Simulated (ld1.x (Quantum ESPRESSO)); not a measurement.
## Si: RRKJ pseudisation with LDA (PZ), scalar-relativistic reference atom.

silicon, norm-conserving RRKJ (Kleinman–Bylander form), made with ld1.x (Quantum ESPRESSO) 7.5 (LDA (PZ), scalar-relativistic). Core [Ne], reference 3s1.75 3p2.25. Waves: 3s (bound): rc 0.70 bohr; 3p (bound): rc 0.60 bohr; 3d channel at 0.35 Ry: rc 0.55 bohr. Local part: the d channel. Core correction: Bessel-smoothed model core inside 0.35 bohr.

(1) Does this generation succeed?

## Answers

(1) No. ld1.x (Quantum ESPRESSO) 7.5 stopped with "run_pseudo: Errors in PS-KS equation": the pseudo-atom solver did not find the valence states with the expected number of nodes, which is the usual sign of a ghost state. The 3s radius of 0.70 bohr lies inside the outermost node of the all-electron wave at 0.72 bohr; The 3p radius of 0.60 bohr lies inside the outermost node of the all-electron wave at 0.72 bohr. Before that it printed "Warning: n=1, l=0 expected 0 nodes, found 1".

Cost: the calculation behind this lasted 0.37 s of wall time on one thread (processor not recorded).
